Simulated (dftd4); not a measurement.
The dftd4 input:
```
$ dftd4 mol.xyz --func tpss --charge 0 --json dftd4.json --noedisp --property

# file mol.xyz
14

N      2.26898850    -0.34589154     0.26581677
C      0.91756321    -0.12718200     0.07978234
C      0.32384857     1.05784892     0.51488921
C     -1.03918263     1.24264988     0.39414758
C     -1.83576132     0.25579586    -0.16255361
C     -1.25309513    -0.92291663    -0.59783701
C      0.10910245    -1.11615687    -0.48096117
H      2.68780582    -1.05943881    -0.30846466
H      2.83930297     0.47425910     0.39407885
H      0.94292242     1.83040004     0.94949780
H     -1.48309267     2.16698132     0.73495964
H     -2.90066566     0.40457570    -0.25771264
H     -1.86492136    -1.69850304    -1.03570909
H      0.56087799    -2.03726852    -0.82217146
```

**Question.** What is the computed dispersion energy (D4 for tpss (dftd4))?

**Answer.** -11.24 kcal/mol

**Question.** Estimate the partial charges in atom order that D4 for tpss returns for this input.

**Answer.** N1 -0.66, C2 0.11, C3 -0.09, C4 -0.11, C5 -0.11, C6 -0.11, C7 -0.09, H8 0.25, H9 0.25, H10 0.11, H11 0.11, H12 0.11, H13 0.11, H14 0.11
